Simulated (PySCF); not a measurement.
Choosing a molecule for a target property.

Each SMILES stands for a single optimised conformer of the isolated species, non-relativistic unless stated; the electronic structure was computed with PySCF and density fitting.

The conformers computed, where there is a choice (atom-mapped SMILES and torsion angles):
- `[O:1]=[C:2]([OH:3])[c:4]1[cH:5][cH:6][cH:7][c:8]([F:9])[cH:10]1`: O1–C2–C4–C5 0°, H–O3–C2–O1 0°
- `[CH2:1]=[CH:2][CH2:3][CH2:4][F:5]`: C1–C2–C3–C4 121°, C2–C3–C4–F5 66°
- `[OH:1][CH2:2][C@H:3]1[CH2:4][CH:5]=[CH:6][O:7]1`: O1–C2–C3–C4 180°, H–O1–C2–C3 50°
- `[CH3:1][CH:2]([CH3:3])[SiH2:4][SiH3:5]`: C1–C2–Si4–Si5 179°
- `[CH3:1][Si:2]([SiH3:3])([SiH3:4])[CH2:5][F:6]`: C1–Si2–C5–F6 179°
- `[CH3:1][CH2:2]/[CH:3]=[CH:4]\[F:5]`: C1–C2–C3–C4 120°
- `[CH3:1][O:2][CH2:3][C:4]#[P:5]`: C1–O2–C3–C4 65°

(1) Wanted: HOMO energy below -9.1 eV (CAM-B3LYP/def2-SVPD) and electronic spatial extent ⟨r²⟩ about the centre of nuclear charge above 1200 bohr² (CAM-B3LYP/def2-SVPD), at GFN2-xTB geometries. Which candidate meets both?
A. `O=C(O)c1cccc(F)c1`
B. `CC(C)[SiH2][SiH3]`
C. `C=CCCF`
D. `OC[C@H]1CC=CO1`
E. `C#CC1=C[CH+]C[C@@H](F)S1`

(2) Wanted: smallest rotational constant between 1.5 GHz and 2 GHz (GFN2-xTB) and static isotropic polarisability below 98 au (CAM-B3LYP/def2-SVPD), at GFN2-xTB geometries. Which candidate meets both?
A. `C[Si]([SiH3])([SiH3])CF`
B. `C#CC1=C[CH+]C[C@@H](F)S1`
C. `C=CCCF`
D. `OC[C@H]1CC=CO1`
E. `CC(C)[SiH2][SiH3]`
F. `O=C(O)c1cccc(F)c1`

(3) Wanted: lowest singlet excitation between 6.5 eV and 7.4 eV (TDDFT CAM-B3LYP/def2-SVPD) and dipole moment above 1 D (CAM-B3LYP/def2-SVPD), at GFN2-xTB geometries. Which candidate meets both?
A. `O=C(O)C1=CC=CC(F)=C1`
B. `CC(C)[SiH2][SiH3]`
C. `COCC#P`
D. `C=CCCF`
E. `C(/F)=C/CC`
F. `OC[C@H]1CC=CO1`

(4) Wanted: lowest triplet excitation (Tamm–Dancoff) between 3 eV and 3.5 eV (TDA CAM-B3LYP/def2-SVPD) and HOMO–LUMO gap below 10 eV (CAM-B3LYP/def2-SVPD), at GFN2-xTB geometries. Which candidate meets both?
A. `C(COC)#P`
B. `C#CC1=C[CH+]C[C@@H](F)S1`
C. `OC[C@H]1CC=CO1`
D. `C=CCCF`
E. `C[Si]([SiH3])([SiH3])CF`
F. `O=C(O)c1cccc(F)c1`

Results:

(1) E. Computed values:
```
                 species  HOMO energy  electronic spatial extent ⟨r²⟩ about the centre of nuclear charge
C#CC1=C[CH+]C[C@@H](F)S1    -14.15 eV                                                         1289 bohr²
       CC(C)[SiH2][SiH3]     -9.25 eV                                                         1013 bohr²
                  C=CCCF     -9.02 eV                                                          518 bohr²
       O=C(O)c1cccc(F)c1     -8.87 eV                                                         1485 bohr²
          OC[C@H]1CC=CO1     -7.77 eV                                                          753 bohr²
```

(2) D. Computed values:
```
                 species  smallest rotational constant  static isotropic polarisability
       O=C(O)c1cccc(F)c1                     0.696 GHz                          86.7 au
C#CC1=C[CH+]C[C@@H](F)S1                     0.884 GHz                         101.1 au
 C[Si]([SiH3])([SiH3])CF                     1.067 GHz                         113.2 au
       CC(C)[SiH2][SiH3]                     1.278 GHz                          94.9 au
          OC[C@H]1CC=CO1                     1.650 GHz                          64.4 au
                  C=CCCF                     2.421 GHz                          51.0 au
```

(3) E. Computed values:
| species | lowest singlet excitation | dipole moment |
| --- | --- | --- |
| COCC#P | 4.08 eV | 1.14 D |
| O=C(O)C1=CC=CC(F)=C1 | 5.02 eV | 0.57 D |
| OC[C@H]1CC=CO1 | 6.10 eV | 2.27 D |
| C(/F)=C/CC | 6.92 eV | 1.53 D |
| CC(C)[SiH2][SiH3] | 7.26 eV | 0.76 D |
| C=CCCF | 7.46 eV | 1.76 D |

(4) A. Computed values:
```csv
species,lowest triplet excitation (Tamm–Dancoff),HOMO–LUMO gap
C#CC1=C[CH+]C[C@@H](F)S1,2.37 eV,6.60 eV
C(COC)#P,3.26 eV,8.52 eV
O=C(O)c1cccc(F)c1,3.82 eV,8.11 eV
OC[C@H]1CC=CO1,4.08 eV,9.05 eV
C=CCCF,4.51 eV,10.20 eV
C[Si]([SiH3])([SiH3])CF,5.71 eV,9.67 eV
```

Run times: 8 timed runs behind this (TDDFT CAM-B3LYP/def2-SVPD; inputs of 10 to 17 atoms) took 14 to 94 s of wall time each (median 37 s), on one thread of various Arm Neoverse processors (where recorded). Some hosts were shared with other jobs.
